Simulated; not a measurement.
Gas-phase reaction in SMILES: CC(F)F [1,1-difluoroethane] → [CH2]C(F)F + H atom (the C-H bond at the site shown breaks; other sites are not compared here)
Structures are relaxed separately at B3LYP-D3(BJ)/def2-TZVP, one conformer each, not searched for the lowest.

Quantity: bond dissociation energy (electronic energy difference), in eV. Valence correlation only, unless marked. Open shells are spin-unrestricted. Spin-orbit coupling is left out. Non-relativistic unless marked X2C. Basis-set limits of correlation are two-point, X^-3; Hartree-Fock from the larger set (for Q and 5 zeta extrapolated as (X+1)exp(-9√X)). [CCSD(T)-MP2]/basis is that difference in the basis named.

| level | program | bond dissociation energy (eV) |
|---|---|---|
| HF/CBS(cc-pVQZ,cc-pV5Z) | unnamed code | 3.74 |
| PBE/def2-TZVPD | unnamed code | 4.71 |
| revPBE-D3(BJ)/def2-TZVPD | unnamed code + dftd3 | 4.65 |
| revPBE-D4/def2-TZVPD | unnamed code + dftd4 | 4.66 |
| PBE0/6-31G* | unnamed code | 4.78 |
| PBE0/def2-TZVP | unnamed code | 4.71 |
| PBE0/def2-QZVPP | unnamed code | 4.71 |
| BHLYP/def2-TZVPD | unnamed code | 4.72 |
| LC-wPBE-D3(BJ)/def2-TZVPD | unnamed code + dftd3 | 4.71 |
| B2GP-PLYP/def2-TZVPD | unnamed code | 4.78 |
| PBE-QIDH/def2-TZVPD | unnamed code | 4.75 |
| MP2/cc-pVTZ | unnamed code | 4.83 |
| MP2/CBS(cc-pVTZ,cc-pVQZ) | unnamed code | 4.90 |
| RI-MP2/CBS(aug-cc-pVTZ,aug-cc-pVQZ) | unnamed code | 4.89 |
| CCSD/6-31G | unnamed code | 4.38 |
| CCSD(T)/6-31G* | unnamed code | 4.55 |
| CCSD(T)/cc-pVTZ | unnamed code | 4.84 |
| CCSD(T)/aug-cc-pVQZ | unnamed code | 4.87 |
| X2C-CCSD(T)/cc-pVTZ-DK | unnamed code | 4.84 |
| RI-MP2/CBS(cc-pVTZ,cc-pVQZ)+[CCSD(T)-MP2]/cc-pVTZ | unnamed code | 4.92 |
| CCSD(T)/CBS(cc-pVQZ,cc-pV5Z) | unnamed code | 4.89 |
